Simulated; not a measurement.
Values are calculated unless marked as measured or tabulated.
U24+, 68 electrons, occupied as [Xe] 4f14.

Level of theory: Dirac Kohn-Sham, PBE, spin-unpolarised, spherical densities, finite nucleus; Fermi nuclear charge, rms radius 5.8571 fm (a radial shooting solver on a logarithmic mesh with Libxc functionals).

Energy parts (eV):
total: -757771.39
kinetic: 927835.85
electron-nucleus: -1914770.20
Hartree: 241562.49
exchange-correlation: -12399.54

Orbitals (lengths in bohr, moments of r in powers of bohr; <r^-3> diverges for s and p1/2):
| orbital | occ. | eigenvalue (eV) | <r^-3> |
|---|---|---|---|
| 1s1/2 | 2 | -116239.9 | - |
| 2s1/2 | 2 | -22192.71 | - |
| 2p1/2 | 2 | -21444.59 | - |
| 2p3/2 | 4 | -17616.97 | 35340 |
| 3s1/2 | 2 | -6033.037 | - |
| 3p1/2 | 2 | -5688.277 | - |
| 3p3/2 | 4 | -4804.744 | 8784 |
| 3d3/2 | 4 | -4251.356 | 1564 |
| 3d5/2 | 6 | -4071.756 | 1204 |
| 4s1/2 | 2 | -1954.393 | - |
| 4p1/2 | 2 | -1797.783 | - |
| 4p3/2 | 4 | -1564.867 | 2347 |
| 4d3/2 | 4 | -1313.199 | 393.8 |
| 4d5/2 | 6 | -1269.932 | 295.4 |
| 4f5/2 | 6 | -939.3251 | 73.88 |
| 4f7/2 | 8 | -927.8232 | 69.23 |
| 5s1/2 | 2 | -833.9340 | - |
| 5p1/2 | 2 | -769.2693 | - |
| 5p3/2 | 4 | -703.1283 | 684.8 |

The highest occupied level is 5p3/2 at -703.13 eV. The electron density at the nucleus is 6.135e+06 e/bohr^3. For comparison, the ionisation energy in NIST's Atomic Spectra Database is 730 eV (theoretical). In exact Kohn-Sham theory the highest level is minus the ionisation energy; the functional's error, spin-orbit coupling or QED terms that a run lacks, the filling of open shells and the uncertainty of a tabulated value can all part the two. Summed over all electrons, <r^2> = 8.963 bohr^2, which gives a Langevin (diamagnetic) susceptibility term of -7.1 x 10^-6 cm^3/mol. The density falls to 0.001 e/bohr^3 at r = 1.57 bohr.

Cost: the calculation behind this took 0.16 s of wall time on one thread (processor not recorded).
